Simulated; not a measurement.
Relaxations of different proposals for one formula. BHCl. Multiplicity 2 throughout.

Method: Hartree-Fock/def2-TZVP, unrestricted as run.

```csv
,start,first stationary point,final structure,point group,ΔE (kcal/mol)
A,linear,first-order saddle (C∞v; linear; against the end: sorted bond angles differing by up to 57°),"same bonds, bent, 123°",Cs,0.0
B,bent 90,minimum,"same bonds, bent, 123°",Cs,0.0
C,bent 120,minimum,"same bonds, bent, 123°",Cs,0.0
D,bent 150,minimum,"same bonds, bent, 123°",Cs,0.0
```

A symmetric start tends to keep its symmetry and may stop on a saddle point; such points were followed down their imaginary modes. ΔE is the electronic energy of the final structure above the lowest one found. Bonds are judged by distance (1.2 times the sum of covalent radii, 1.32 for bridging hydrogen, 1.5 where pieces are held stiffly; atoms across a flat four-ring of two O, N, S or halogen bridges, and doubly bridged s-block atoms, are not joined). An optimiser finds the nearest stationary point, so a lower structure may exist.
A: Runs at its linear first point give bends that are not degenerate, as for one component of a Π or Δ state.
